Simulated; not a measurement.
One composition, many first guesses: C2H8GaN, drawn as C[NH][GaH][CH3]. Multiplicity 1 throughout.

Atoms are numbered as in this geometry, which each start damages in one way:

```xyz
12

C     -2.1806     0.1426    -0.2127
N     -0.7946     0.3111    -0.4622
Ga     0.4603    -0.0248     0.7223
C      2.4022    -0.0086     0.1055
H     -2.6752    -0.0788    -1.1941
H     -2.4628    -0.5785     0.5612
H     -2.6560     1.1161     0.1051
H     -0.5596     0.4577    -1.4686
H      0.2926    -1.3444     1.7472
H      3.0136     0.0931     1.0363
H      2.6038    -0.9654    -0.3999
H      2.5564     0.8800    -0.5401
```
Charge 0, spin multiplicity 1.

Level of theory: B3LYP (VWN5)/def2-TZVP, restricted as run.

```csv
,start,first stationary point,final structure,point group,ΔE (kcal/mol)
A,H12 moved onto N2,minimum,"lost C–H; formed N–H (bonds: 1 C–Ga, 5 C–H, 1 C–N, 1 Ga–H, 1 Ga–N, 2 H–N)",C1,43.2
B,all coordinates scaled by 0.85,minimum,same bonds,Cs,0.0
C,positions of N2 and Ga3 exchanged,minimum,same bonds,Cs,0.0
D,all coordinates scaled by 1.20,minimum,same bonds,Cs,0.0
E,bond Ga3-C4 stretched by 0.9 A,minimum,same bonds,Cs,0.0
F,all coordinates scaled by 1.40,minimum,same bonds,Cs,0.0
```

ΔE is the electronic energy of the final structure above the lowest one found. Bonds are judged by distance (1.2 times the sum of covalent radii, 1.32 for bridging hydrogen, 1.5 where pieces are held stiffly; atoms across a flat four-ring of two O, N, S or halogen bridges, and doubly bridged s-block atoms, are not joined). A few starts can't show that the lowest structure is among them.
